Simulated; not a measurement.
## One elementary step

Start structure (SiH4S2O2, closed shell), relaxed at PBE0-D4/def2-TZVP:

```
9
angstrom
Si -0.1347 0.0351 0.0478
S 1.3768 -0.6976 1.3454
S 0.4330 0.2290 -1.9883
H 0.7890 -1.0637 -2.0789
O -0.5852 1.5687 0.3882
O -1.3078 -1.0781 0.2836
H 2.2289 0.2873 1.0142
H -0.7493 1.7733 1.3111
H -2.0508 -1.0540 -0.3230
```

The step: SiH₄S₂O₂ ([OH][Si]([OH])([SH])[SH]) → SiH₂SO₂ ([OH][Si]([OH])[S]) + H₂S (still joined by a long Si–S bond); bonds formed: S2–H4; bonds broken: S3–H4; bonds weakened to dative contacts: Si1–S2. Program: an electronic-structure code. Basis: def2-TZVPP and def2-QZVPP. Cores are frozen in the correlated methods. Extrapolation: Hartree–Fock as exp(−7.88 √X), correlation as X^−2.97. Energies below are by CCSD(T) at an estimated basis limit (MP2 extrapolated from triple and quadruple zeta, plus CCSD(T) − MP2 in triple zeta).

(1) What are the electronic barrier and the energy of the step, from the start structure to the end structure? (To be estimated.)

T1 diagnostic: at most 0.014.

Answers

(1) Computed: Barrier 148.9 kJ/mol; step energy 119.3 kJ/mol (uphill); reverse barrier, their difference, 29.6 kJ/mol. Barrier and step energy count from the start structure, the reverse barrier from the end structure.

The saddle point: One imaginary mode of 594i cm⁻¹.
```csv
pair,start (Å),saddle (Å),end (Å)
S2–H4,3.49,1.49,1.34
Si1–S2,2.12,2.38,2.54
S3–H4,1.34,1.95,3.30
```

Zero-point energy (harmonic, PBE0-D4): ZPE is 128.8 kJ/mol at the start and 122.5 kJ/mol at the saddle, so the barrier goes from 148.9 to 142.7 kJ/mol.

First-order rate constant out of the start structure at 698 K by transition-state theory, with harmonic vibrational free energies alone and no tunnelling: ΔA‡ = 151.9 kJ/mol, so k = (kB T/h) exp(−ΔA‡/kB T) ≈ 10^2 s⁻¹ (an order of magnitude at best: rotation, the number of equivalent paths and anharmonicity are left out).

Labels in which every atom is bracketed show which atoms are joined, not bond orders.

For scale, one of the runs: CCSD(T)/def2-TZVPP, 244 basis functions, launched by `dft run in.yaml --threads 4 --pin off --events-out ev --progress --plain --max-ram 9574MiB`. Time: 2.3 min of wall clock on 4 CPU threads of an Arm Neoverse V1; the host was shared. Peak host memory: 4.6 GiB.
